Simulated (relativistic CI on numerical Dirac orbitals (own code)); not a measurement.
# Forbidden lines of Ts⁶²⁺

Method of calculation: Dirac-Coulomb-Breit CI, KLI orbitals optimised for each configuration, model QED, unscaled Slater integrals (own radial code, finite nucleus).

Configuration list (outside the closed core [Ar] 3d10): 4s2 4p6 4d10 4f9, 4s2 4p6 4d9 4f10, 4s2 4p6 4d8 4f11, 4s2 4p6 4d10 4f8 5s, 4s2 4p5 4d10 4f10, 4s2 4p6 4d10 4f7 5s2, 4s2 4p6 4d10 4f8 5p, 4s2 4p6 4d9 4f8 5s2, 4s 4p6 4d10 4f10, 4p6 4d10 4f11, 4s 4p5 4d10 4f11, 4p6 4d10 4f9 5s2. Levels of other configurations are missing.

| λ vac (nm) | Lower | Upper | Type | A (s⁻¹) | gf | Branching (%) |
| --- | --- | --- | --- | --- | --- | --- |
| 20.943 | 4s2 4p6 4d10 4f9 4G°_11/2 [3] | 4s2 4p6 4d10 4f9 2I°_13/2 [29] | M1 | 2.88e+05 | 2.65e-05 | 71.1 |
| 20.991 | 4s2 4p6 4d10 4f9 4I°_15/2 [1] | 4s2 4p6 4d10 4f9 4H°_13/2 [17] | M1 | 3.07e+05 | 2.84e-05 | 81.1 |
| 22.736 | 4s2 4p6 4d10 4f9 4F°_9/2 [2] | 4s2 4p6 4d10 4f9 2H°_9/2 [19] | M1 | 7.50e+05 | 5.81e-05 | 63.5 |
| 23.061 | 4s2 4p6 4d10 4f9 4I°_15/2 [1] | 4s2 4p6 4d10 4f9 4K°_17/2 [12] | M1 | 3.49e+05 | 5.01e-05 | 99.8 |
| 23.370 | 4s2 4p6 4d10 4f9 2F°_7/2 [6] | 4s2 4p6 4d10 4f9 4G°_9/2 [34] | M1 | 3.77e+05 | 3.08e-05 | 57.1 |
| 23.892 | 4s2 4p6 4d10 4f9 4G°_11/2 [3] | 4s2 4p6 4d10 4f9 2H°_9/2 [19] | M1 | 3.76e+05 | 3.22e-05 | 31.8 |
| 23.971 | 4s2 4p6 4d10 4f9 2P°_3/2 [4] | 4s2 4p6 4d10 4f9 4P°_3/2 [22] | M1 | 9.09e+05 | 3.13e-05 | 68.7 |
| 24.121 | 4s2 4p6 4d10 4f9 4G°_11/2 [3] | 4s2 4p6 4d10 4f9 2I°_11/2 [18] | M1 | 1.01e+06 | 1.06e-04 | 92.5 |
| 24.423 | 4s2 4p6 4d10 4f9 2F°_7/2 [6] | 4s2 4p6 4d10 4f9 2G°_7/2 [31] | M1 | 6.33e+05 | 4.53e-05 | 87.2 |
| 25.413 | 4s2 4p6 4d10 4f9 4I°_15/2 [1] | 4s2 4p6 4d10 4f9 6H°_15/2 [8] | M1 | 1.51e+06 | 2.34e-04 | 100.0 |
| 25.780 | 4s2 4p6 4d10 4f9 2D°_5/2 [5] | 4s2 4p6 4d10 4f9 4G°_7/2 [27] | M1 | 4.44e+05 | 3.54e-05 | 47.4 |
| 25.905 | 4s2 4p6 4d10 4f9 4I°_15/2 [1] | 4s2 4p6 4d10 4f9 6H°_13/2 [7] | M1 | 1.74e+06 | 2.45e-04 | 90.9 |
| 25.948 | 4s2 4p6 4d10 4f9 4F°_9/2 [2] | 4s2 4p6 4d10 4f9 6F°_9/2 [11] | M1 | 4.79e+05 | 4.84e-05 | 26.0 |
| 26.404 | 4s2 4p6 4d10 4f9 4F°_9/2 [2] | 4s2 4p6 4d10 4f9 4F°_7/2 [10] | M1 | 1.81e+06 | 1.51e-04 | 96.0 |
| 26.682 | 4s2 4p6 4d10 4f9 2P°_3/2 [4] | 4s2 4p6 4d10 4f9 4D°_5/2 [16] | M1 | 9.79e+05 | 6.27e-05 | 85.0 |
| 26.736 | 4s2 4p6 4d10 4f9 4F°_9/2 [2] | 4s2 4p6 4d10 4f9 6F°_11/2 [9] | M1 | 5.90e+05 | 7.59e-05 | 67.6 |
| 27.342 | 4s2 4p6 4d10 4f9 2P°_3/2 [4] | 4s2 4p6 4d10 4f9 4D°_1/2 [15] | M1 | 1.69e+06 | 3.78e-05 | 100.0 |
| 27.465 | 4s2 4p6 4d10 4f9 4G°_11/2 [3] | 4s2 4p6 4d10 4f9 6F°_9/2 [11] | M1 | 1.26e+06 | 1.42e-04 | 68.3 |
| 28.350 | 4s2 4p6 4d10 4f9 4G°_11/2 [3] | 4s2 4p6 4d10 4f9 6F°_11/2 [9] | M1 | 2.82e+05 | 4.08e-05 | 32.3 |
| 28.490 | 4s2 4p6 4d10 4f9 2D°_5/2 [5] | 4s2 4p6 4d10 4f9 4G°_5/2 [20] | M1 | 1.11e+06 | 8.13e-05 | 77.4 |

Terms are leading LS components. Brackets give the number of a level in order of energy, since labels repeat. The list gives strong lines, with weight on those to low levels, among the lowest 400 of 9660 levels, so that lines to higher ones, which can be the strongest, are missing. Levels whose partners in the same complex of configurations lie outside the list can be far off, and so can their lines. Rates are taken at the computed energies, electric ones in the length gauge.

At this charge energies of transitions that change n are usually good to better than 1 %, and those within a shell (Δn = 0) to a few per cent.

LS names give the leading component of a level, which can be under half, so a name can repeat, a term be missing and a line seem to break the LS rules.

Cost: the calculation behind this needed 15 s (wall time) on one thread (processor not recorded).
